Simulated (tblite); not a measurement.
Species: C5H10OSi.
Geometry (GFN2-xTB, Å), atoms numbered from 1 in this order:
```
atom  x, y, z in Å
C1    -2.6738   -0.8780   -0.3083
C2    -2.0461    0.1664    0.1964
C3    -0.9780    0.9416   -0.5191
O4     0.1524    1.1977    0.2832
C5     0.8825    0.0435    0.5947
C6     2.3356    0.3088    0.9721
Si7    2.1482   -0.6172   -0.6572
H8    -2.4493   -1.2503   -1.2948
H9    -3.4474   -1.3954    0.2331
H10   -2.2734    0.5304    1.1896
H11   -1.3652    1.9310   -0.7885
H12   -0.6742    0.4093   -1.4357
H13    0.3308   -0.6429    1.2385
H14    2.6062    1.3548    0.9569
H15    2.6897   -0.1865    1.8650
H16    2.4125   -2.0434   -0.6599
H17    2.3424    0.1422   -1.8759
```

Computed with GFN2-xTB (tblite): harmonic, unscaled wavenumbers at the GFN2-xTB geometry, gas phase. Against measured fundamentals such values can be off by several per cent, at times by over 20. Modes of hydrogen on silicon can be 10 to 20 % off. One conformer, not necessarily the lowest.

Harmonic wavenumbers (cm⁻¹): 38.2, 62.6, 113.7, 172.0, 270.2, 322.7, 396.1, 447.6, 476.5, 493.8, 518.3, 642.3, 678.2, 714.7, 730.8, 753.7, 874.1, 898.2, 917.3, 951.1, 989.7, 1025.4, 1052.4, 1060.9, 1107.5, 1127.6, 1159.5, 1236.7, 1263.4, 1292.2, 1323.2, 1412.9, 1421.5, 1438.3, 1717.4, 2369.8, 2388.9, 2833.5, 2914.9, 2926.3, 3061.3, 3066.8, 3082.0, 3097.3, 3125.3.

A = 4300, B = 1173, C = 1063 MHz; mass 114.050 u (most abundant isotopes); point group C1, symmetry number 1.

Task: What is the zero-point energy?

Result: ½Σν̃ = 28983 cm⁻¹ = 82.87 kcal/mol.

Task: Entropy at 273.15 K, 1 bar (ideal gas, RRHO, classical rotation)?

Result: Translation 39.70, rotation 28.22, vibration 22.51: S = 90.4 cal/(mol K).

Task: And Cp and H(273.15 K) − H(0)?

Result: Cp = 32.39 cal/(mol K), of which vibrations give 24.44 (their classical limit is 45 R = 89.4); H(273.15 K) − H(0) = 5.38 kcal/mol without the zero-point energy, 3.21 from vibrations.

Task: Blend soft modes into free rotors: weight 1/[1 + (100 cm⁻¹/ν̃)⁴] for the oscillator and the rest for a rotor with moment μB/(μ + B), μ = h/(8π²ν), B = 10⁻⁴⁴ kg m². What vibrational entropy results?

Result: 20.11 cal/(mol K) in place of 22.51, which changes −T·S at 273.15 K by +0.65 kcal/mol.

Task: What must be added to the electronic energy to get the Gibbs energy at 273.15 K and 1 bar?

Result: ZPE + [H(273.15 K) − H(0)] − T·S = 82.87 + 5.38 − 24.70 = 63.55 kcal/mol.

Hindered rotation and anharmonicity are outside this model. Other conformers, if any are populated, would add a mixing term that is left out. The structure is chiral; the term R ln 2 for an equal mix with its mirror image is left out.

The GFN2-xTB harmonic vibrations run behind this (17 atoms in its input) took 0.9 s (wall time) on one thread of Arm Neoverse N1. The host was shared, so the time is rough.
